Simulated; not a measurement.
Zr18+, configuration [Ar] 3d4.

Method: scalar-relativistic Kohn-Sham, SOGGA, spin-polarised, spherical densities, finite nucleus; open shells are filled with parallel spins first (spin-orbit coupling, left out, can overturn this in heavy ions); Fermi nuclear charge, rms radius 4.2694 fm; computed with a radial shooting solver on a logarithmic mesh with Libxc functionals.

Energy parts (hartree):
| part | energy |
|---|---|
| total | -3427.51532 |
| kinetic | 3529.42016 |
| electron-nucleus | -7759.29414 |
| Hartree | 894.41338 |
| exchange-correlation | -92.05473 |

Orbitals (lengths in bohr, moments of r in powers of bohr):
orbital,occ.,eigenvalue (hartree),<1/r>
1s up,1,-677.2242,41.23
1s down,1,-677.2208,41.23
2s up,1,-113.2788,9.272
2s down,1,-112.9687,9.291
2p up,3,-103.5337,9.030
2p down,3,-103.3007,9.046
3s up,1,-34.44929,3.400
3s down,1,-34.06340,3.380
3p up,3,-31.27200,3.273
3p down,3,-30.87692,3.251
3d up,4,-26.42015,3.095
3d down,0,-25.95672,3.077
4s up,0,-15.80827,1.624
4s down,0,-15.67816,1.614
4p up,0,-14.62544,1.561
4p down,0,-14.49671,1.550
4d up,0,-12.86526,1.463
4d down,0,-12.73089,1.455
4f up,0,-11.22395,1.319
4f down,0,-11.08635,1.301

The highest occupied level is 3d up at -718.93 eV. The density falls to 0.001 e/bohr^3 at r = 1.24 bohr. Summed over all electrons, <r^2> = 2.578 bohr^2, which gives a Langevin (diamagnetic) susceptibility term of -2.04 x 10^-6 cm^3/mol. The electron density at the nucleus is 7.602e+04 e/bohr^3 (large components only). Spin moment in Bohr magnetons: 4. The spin density at the nucleus is -5.31 e/bohr^3 (1s -0.69, 2s -14.93, 3s 10.31).

Time and hardware: the run behind this took 0.21 s of wall time on one thread (processor not recorded).
